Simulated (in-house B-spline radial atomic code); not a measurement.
Orbital energies and mean radii along the 62-electron series, configuration [Kr] 4d10 4f14 5s2. The effective charge is n√(-2ε), a non-relativistic measure. Computed with a B-spline radial code for spherical atoms: Dirac-Hartree-Fock, average of the configuration, finite nuclei.

```tsv
ion	Z	energy of 5s1/2 (Eh)	mean radius of 5s1/2 (bohr)	energy of 4d5/2 (Eh)	mean radius of 4d5/2 (bohr)	energy of 4p1/2 (Eh)	mean radius of 4p1/2 (bohr)	effective charge of 5s1/2
W12+	74	-10.285	0.99256	-17.612	0.5128	-26.923	0.45587	22.677
Re13+	75	-11.418	0.96042	-19.25	0.50069	-28.98	0.44589	23.893
Os14+	76	?	?	?	?	?	?	?
Ir15+	77	-13.839	0.90192	-22.742	0.4779	-33.365	0.42686	26.305
Pt16+	78	-15.127	0.87524	-24.594	0.4672	-35.692	0.41778	27.502
Au17+	79	?	?	?	?	?	?	?
Hg18+	80	-17.859	0.82627	-28.504	0.44706	-40.613	0.40047	29.882
Tl19+	81	-19.302	0.80374	-30.56	0.43759	-43.206	0.39222	31.066
Pb20+	82	-20.797	0.78238	-32.684	0.4285	-45.89	0.38422	32.247
Bi21+	83	-22.345	0.76208	-34.875	0.41975	-48.663	0.37646	33.425
Po22+	84	?	?	?	?	?	?	?
At23+	85	-25.599	0.72436	-39.455	0.40327	-54.483	0.36165	35.776
Rn24+	86	-27.305	0.70681	-41.844	0.39548	-57.53	0.35457	36.949
Fr25+	87	-29.065	0.69002	-44.298	0.38799	-60.671	0.34769	38.121
Ra26+	88	-30.879	0.67395	-46.817	0.38076	-63.906	0.34101	39.293
Ac27+	89	-32.748	0.65856	-49.402	0.3738	-67.236	0.33452	40.465
Th28+	90	-34.672	0.6438	-52.052	0.36708	-70.663	0.32822	41.636
Pa29+	91	-36.652	0.62961	-54.766	0.36059	-74.187	0.32208	42.809
U30+	92	-38.687	0.61599	-57.545	0.35432	-77.811	0.31611	43.981
```

(1) Fill in the row of Os14+.

(2) Fill in the row of Au17+.

(3) Fill in the row of Po22+.

(4) How does the screening of 5s1/2 change?

Answers

(1) energy of 5s1/2 (Eh): -12.602; mean radius of 5s1/2 (bohr): 0.93027; energy of 4d5/2 (Eh): -20.961; mean radius of 4d5/2 (bohr): 0.48906; energy of 4p1/2 (Eh): -31.128; mean radius of 4p1/2 (bohr): 0.43623; effective charge of 5s1/2: 25.102.

(2) energy of 5s1/2 (Eh): -16.467; mean radius of 5s1/2 (bohr): 0.85006; energy of 4d5/2 (Eh): -26.515; mean radius of 4d5/2 (bohr): 0.45692; energy of 4p1/2 (Eh): -38.108; mean radius of 4p1/2 (bohr): 0.40899; effective charge of 5s1/2: 28.694.

(3) energy of 5s1/2 (Eh): -23.945; mean radius of 5s1/2 (bohr): 0.74277; energy of 4d5/2 (Eh): -37.132; mean radius of 4d5/2 (bohr): 0.41135; energy of 4p1/2 (Eh): -51.527; mean radius of 4p1/2 (bohr): 0.36894; effective charge of 5s1/2: 34.602.

(4) Z less the effective charge goes from 51.32 at Z = 74 to 48.02 at Z = 92; as the effective charge is taken from the energy by the non-relativistic formula, relativistic binding enters this too.

Timing: 19 timed runs behind this took 0.61 to 2.5 s of wall time each (median 1.1 s), on one thread (processor not recorded).
